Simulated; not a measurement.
Reactions of `FC#C[TeH]`.

Program: an electronic-structure code. Geometries: PBE0-D4/def2-TZVP. ΔE: electronic, gas phase. CCSD(T)/CBS adds triple-zeta CCSD(T) − MP2 to the extrapolated MP2 energy (def2 sets, frozen cores). This one scheme is used for every species, atoms too. Functionals use def2-TZVPP. Open shells (•) are unrestricted, without spin–orbit coupling. Spin–orbit coupling would lower the free atoms: a little for C, F; strongly for Te. def2 core potentials past Kr. For Ga, Ge, Te outer-core shells are correlated without core-valence functions, so the limit isn't a true one: a few kJ/mol of doubt a bond, and 10 to 20 or more in all where bonds break to atoms. Scalar relativity is left out up to krypton. One conformer a species, not always the lowest.

```json
{"reaction": "`FC#C[TeH]` + H₂S → `FC#CS` + H₂Te", "CCSD/CBS(def2) (eV)": "0.28", "ωB97X-V (eV)": "0.20", "CCSD(T)/CBS(def2) (eV)": "0.28"}
{"reaction": "`FC#C[TeH]` + PH₃ → `P[TeH]` + `C#CF`", "CCSD/CBS(def2) (eV)": "-0.61", "ωB97X-V (eV)": "-0.55", "CCSD(T)/CBS(def2) (eV)": "-0.60"}
{"reaction": "`FC#C[TeH]` + `[CH3][GaH][CH3]` → `[CH3][Ga]([CH3])[TeH]` + `C#CF`", "CCSD/CBS(def2) (eV)": "-1.66", "ωB97X-V (eV)": "-1.56", "CCSD(T)/CBS(def2) (eV)": "-1.66"}
{"reaction": "`FC#C[TeH]` + `N[CH](F)[GeH3]` → `NC(F)[TeH]` + `FC#[C][GeH3]`", "CCSD/CBS(def2) (eV)": "-0.23", "ωB97X-V (eV)": "-0.20", "CCSD(T)/CBS(def2) (eV)": "-0.24"}
{"reaction": "`FC#C[TeH]` + `NCF` → `NC(F)[TeH]` + `C#CF`", "CCSD/CBS(def2) (eV)": "0.36", "ωB97X-V (eV)": "0.37", "CCSD(T)/CBS(def2) (eV)": "0.34"}
{"reaction": "`FC#C[TeH]` + NH₃ → `NC#C[TeH]` + H–F", "CCSD/CBS(def2) (eV)": "-0.95", "ωB97X-V (eV)": "-0.88", "CCSD(T)/CBS(def2) (eV)": "-0.95"}
{"reaction": "`FC#C[TeH]` + H–F → `FC#CF` + H₂Te", "CCSD/CBS(def2) (eV)": "1.47", "ωB97X-V (eV)": "1.27", "CCSD(T)/CBS(def2) (eV)": "1.51"}
{"reaction": "`FC#C[TeH]` + `BNC` → `BNC[TeH]` + `C#CF`", "CCSD/CBS(def2) (eV)": "0.07", "ωB97X-V (eV)": "0.12", "CCSD(T)/CBS(def2) (eV)": "0.06"}
{"reaction": "`FC#C[TeH]` → 2 C• + F• + H• + Te•", "CCSD/CBS(def2) (eV)": "17.71", "ωB97X-V (eV)": "18.23", "CCSD(T)/CBS(def2) (eV)": "18.31"}
{"reaction": "`FC#C[TeH]` + `FC1CO1` → `FC1([TeH])CO1` + `C#CF`", "CCSD/CBS(def2) (eV)": "0.24", "ωB97X-V (eV)": "0.24", "CCSD(T)/CBS(def2) (eV)": "0.21"}
```

Largest T1 diagnostic: 0.013, for `FC#CS`.

Wall times of runs on species here (2 to 11 atoms): PBE0-D4/def2-TZVPP single point (21 runs), 0.15 to 6.5 s each; wB97X-V/def2-TZVPP single point (21 runs), 0.4 to 12 s each; PBE0-D4/def2-TZVP relaxation (21 runs), 0.6 to 46 s each; CCSD(T)/def2-TZVPP single point (21 runs), 0.25 s to 5.8 min each; PBE0-D4/def2-TZVP vibrational analysis (19 runs), 1.2 s to 2.9 min each. They ran on 2 to 4 threads of various AMD EPYC, Arm Neoverse and Intel Xeon processors (where recorded). Some hosts were shared, and the program was a development build.
